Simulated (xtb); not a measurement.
The aim was a calculation of O4Ru, charge +1, doublet, at a GFN2-xTB geometry (such geometries of metal compounds can be far from the true shape) (the multiplicity is a formal guess), atoms displaced at random by about 0.06 Å a coordinate with GFN2-xTB (xtb).

Input for xtb:
```
$ xtb mol.xyz --gfn 2 --chrg 1 --uhf 1 --opt --iterations 3 --json

# file mol.xyz
5

Ru     0.06690155     0.04027641     0.00319421
O      1.21584372     0.66690769    -0.86614681
O      0.76373516    -0.90375194     1.18095642
O     -0.96003778    -0.88644663    -0.85697841
O     -1.01509891     1.09990822     0.57244345
```

Output, abridged:

```
          :  Broyden damping             0.4000000          :
          :  net charge                          1          :
          :  unpaired electrons                  1          :
          ...................................................

 iter      E             dE          RMSdq      gap      omega  full diag
   1    -17.9723824 -0.179724E+02  0.112E+01    2.54       0.0  T
   2    -17.2340592  0.738323E+00  0.181E+01    5.09       1.0  T
   3    -18.5602577 -0.132620E+01  0.397E+00    3.39       1.0  T

   *** convergence criteria cannot be satisfied within 3 iterations ***

         #    Occupation            Energy/Eh            Energy/eV
      -------------------------------------------------------------
         1        2.0000           -1.0988849             -29.9022
       ...           ...                  ...                  ...
        10        2.0000           -0.8841731             -24.0596
        11        2.0000           -0.8576581             -23.3381
        12        2.0000           -0.8553634             -23.2756
        13        2.0000           -0.8537341             -23.2313
        14        1.9801           -0.8319956             -22.6398
        15        1.9651           -0.8314488             -22.6249
ERROR STOP

Error termination. Backtrace:
        16        1.0549           -0.8255910             -22.4655 (HOMO)
        17                         -0.7010143             -19.0756 (LUMO)
        18                         -0.6888451             -18.7444
        19                         -0.6344666             -17.2647
        20                         -0.5969063             -16.2426
        21                         -0.5887783             -16.0215
       ...                                ...                  ...
        25                          0.2089967               5.6871
      -------------------------------------------------------------
                  HL-Gap            0.1245767 Eh            3.3899 eV
             Fermi-level           -0.7957990 Eh          -21.6548 eV

########################################################################
[ERROR] Program stopped due to fatal error
-3- Single point calculation terminated
-2- xtb_calculator_singlepoint: Electronic structure method terminated
-1- scf: Self consistent charge iterator did not converge
########################################################################

abnormal termination of xtb
```

Q: Why isn't this the intended calculation, and what should change?

A: --iterations 3 is too few SCF cycles. The run doesn't converge: `-1- scf: Self consistent charge iterator did not converge`. Mend: leave the default.
```diff
-$ xtb mol.xyz --gfn 2 --chrg 1 --uhf 1 --opt --iterations 3 --json
+$ xtb mol.xyz --gfn 2 --chrg 1 --uhf 1 --opt --json
```
The mended run converges to -18.51945 Eh.
